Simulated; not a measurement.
Species: Re V. Configuration: [Xe] 4f14 5d3 (the NIST ground configuration).

Calculated with a radial shooting solver on a logarithmic mesh with Libxc functionals: Dirac Kohn-Sham, PBE, spin-unpolarised, spherical densities, point nucleus; open shells are shared between the two j in proportion to 2j + 1.

Energy parts (eV):
part                       energy
total                  -454821.87
kinetic                 514491.87
electron-nucleus      -1134838.67
Hartree                 174547.72
exchange-correlation     -9022.80

Orbitals (lengths in bohr, moments of r in powers of bohr; r(90%) holds 90 % of the orbital's charge):
\begin{tabular}{lrrr}
orbital & occ. & eigenvalue (eV) & r(90%) \\ \hline
1s1/2 & 2 & -71608.33 & 0.0329 \\
2s1/2 & 2 & -12443.71 & 0.118 \\
2p1/2 & 2 & -11907.19 & 0.104 \\
2p3/2 & 4 & -10467.33 & 0.115 \\
3s1/2 & 2 & -2915.155 & 0.290 \\
3p1/2 & 2 & -2676.044 & 0.281 \\
3p3/2 & 4 & -2363.336 & 0.302 \\
3d3/2 & 4 & -1962.497 & 0.275 \\
3d5/2 & 6 & -1894.628 & 0.281 \\
4s1/2 & 2 & -643.7784 & 0.633 \\
4p1/2 & 2 & -544.0683 & 0.647 \\
4p3/2 & 4 & -471.1231 & 0.695 \\
4d3/2 & 4 & -307.6177 & 0.739 \\
4d5/2 & 6 & -294.1410 & 0.756 \\
5s1/2 & 2 & -129.2702 & 1.47 \\
5p1/2 & 2 & -98.8069 & 1.62 \\
4f5/2 & 6 & -88.3167 & 0.943 \\
5p3/2 & 4 & -87.4297 & 1.76 \\
4f7/2 & 8 & -85.7978 & 0.958 \\
5d3/2 & 1.2 & -46.5447 & 2.36 \\
5d5/2 & 1.8 & -45.3052 & 2.42 \\
\end{tabular}

The highest occupied level is 5d5/2 at -45.305 eV. Summed over all electrons, <r^2> = 32.07 bohr^2, which gives a Langevin (diamagnetic) susceptibility term of -25.4 x 10^-6 cm^3/mol. The density falls to 0.001 e/bohr^3 at r = 3.19 bohr. For comparison, the ionisation energy in NIST's Atomic Spectra Database is 52 eV (theoretical). In exact Kohn-Sham theory the highest level is minus the ionisation energy, but local and semilocal functionals leave it too shallow, through self-interaction and a potential that decays too fast; potentials with the right tail come closer.

Beside tabulated values, note that spin-unpolarised runs miss the spin-polarisation part of the exchange energy of open shells.

Time and hardware: the calculation behind this took 0.16 s of wall time on one thread (processor not recorded).
